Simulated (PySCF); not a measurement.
This PySCF input asks for the NMR shieldings of SMILES C=CO[Si@](O)([SiH3])C[SiH3], C3H12O2Si3; the geometry comes from GFN2-xTB.

```python
import basis_set_exchange as bse
import numpy as np
from pyscf import gto, dft
from pyscf.prop import nmr

atoms = """
C    -2.718529   -0.301154    1.172098
C    -1.737678   -1.171941    1.015290
O    -0.538796   -0.932228    0.459539
Si    0.078550    0.409227   -0.276855
O     0.186959    1.661584    0.770389
Si   -1.233381    1.282758   -1.951957
C     1.802343   -0.246905   -0.738084
Si    2.837776   -0.927357    0.699113
H    -3.642184   -0.592119    1.635174
H    -2.623637    0.718861    0.845297
H    -1.825443   -2.201017    1.347469
H     0.644795    1.583281    1.605040
H    -0.454789    1.553205   -3.167812
H    -1.891255    2.545128   -1.595194
H    -2.317460    0.371668   -2.347234
H     1.702794   -1.023042   -1.495238
H     2.347881    0.567724   -1.214277
H     3.005860    0.110239    1.729090
H     2.204399   -2.098209    1.304634
H     4.166647   -1.299023    0.200481
"""
names = dict.fromkeys(["C", "O", "Si", "H"], "pcSseg-1")
basis = {el: gto.basis.parse(bse.get_basis(n, elements=[el], fmt="nwchem")) for el, n in names.items()}
mol = gto.M(atom=atoms, basis=basis, charge=0, verbose=0)
mf = dft.RKS(mol, xc="PBE0")
mf.grids.level = 2
mf.grids.alignment = dft.numint.BLKSIZE   # the property module wants whole blocks of grid points
mf.conv_tol = 1e-9
mf.kernel()

calc = nmr.RKS(mf)   # GIAO
C = mf.mo_coeff
Co = C[:, mf.mo_occ > 0]
resp = mf.gen_response(singlet=True, hermi=2)
def vind(x):   # induced exchange potential for any number of trial vectors
    d = np.einsum("pi,xij,qj->xpq", C, 2 * x.reshape(-1, C.shape[1], Co.shape[1]), Co, optimize=True)
    return np.einsum("xpq,pi,qj->xij", resp(d - d.transpose(0, 2, 1)), C, Co, optimize=True).ravel()
mo1, _ = nmr.rhf.solve_mo1(calc, with_cphf=vind)
sigma = calc.kernel(mo1)
for i, s in enumerate(sigma):   # ppm
    w = np.linalg.eigvalsh((s + s.T) / 2)
    print("%2d %-2s iso %8.1f  s11 %8.1f  s22 %8.1f  s33 %8.1f" % (i, mol.atom_pure_symbol(i), w.mean(), *w))
```

Question: What are the results?

Answer: 
```
 0 C  iso     89.6  s11     -8.8  s22    116.3  s33    161.2
 1 C  iso     31.4  s11    -79.4  s22     66.7  s33    107.0
 2 O  iso    174.5  s11    103.8  s22    140.9  s33    278.9
 3 Si iso    354.8  s11    335.7  s22    346.0  s33    382.8
 4 O  iso    267.8  s11    236.0  s22    270.0  s33    297.2
 5 Si iso    471.8  s11    451.0  s22    479.4  s33    485.0
 6 C  iso    187.5  s11    174.1  s22    188.2  s33    200.1
 7 Si iso    429.8  s11    401.8  s22    419.5  s33    468.0
 8 H  iso     27.3  s11     25.7  s22     26.0  s33     30.1
 9 H  iso     27.1  s11     24.6  s22     25.8  s33     31.0
10 H  iso     25.1  s11     21.3  s22     26.5  s33     27.4
11 H  iso     29.3  s11     21.9  s22     24.4  s33     41.7
12 H  iso     28.4  s11     24.8  s22     26.6  s33     33.9
13 H  iso     28.1  s11     24.6  s22     26.0  s33     33.7
14 H  iso     28.1  s11     24.5  s22     26.7  s33     33.1
15 H  iso     31.8  s11     27.2  s22     29.7  s33     38.5
16 H  iso     32.0  s11     26.9  s22     30.0  s33     39.1
17 H  iso     27.9  s11     24.1  s22     27.0  s33     32.5
18 H  iso     27.7  s11     23.5  s22     26.9  s33     32.5
19 H  iso     27.7  s11     23.9  s22     25.3  s33     33.9
```

These numbers come from an equivalent density-fitted implementation of the same equations, which agrees with the script to about 0.01 ppm for H and up to a few tenths of a ppm for heavy atoms, so last digits may differ.

Question: Turn these shieldings into chemical shifts. Scale: $^{13}$C (σref 186.93) and $^{29}$Si (σref 349.16) and $^{1}$H (σref 31.72) vs TMS; $^{17}$O (σref 336.08) vs H2O (reference shieldings calculated alike).

Answer: Averaging equivalent atoms: C 1: 155.5; C 0: 97.4; C 6: -0.6; O 2: 161.5; O 4: 68.3; Si 3: -5.7; Si 7: -80.6; Si 5: -122.6; H 10: 6.63; H 9: 4.59; H 8: 4.44; H 17/18/19: 3.97; H 12/13/14: 3.50; H 11: 2.38; H 15: -0.08; H 16: -0.29 ppm. Experimental scales use liquid or dissolved standards, which lie at an offset from isolated H2O (liquid H2O: subtract about 36 ppm).

Size and cost of the density-fitted run: 217 basis functions, 61 s wall time on 1 thread of an Arm Neoverse V1, shared host; peak memory 0.9 GiB.
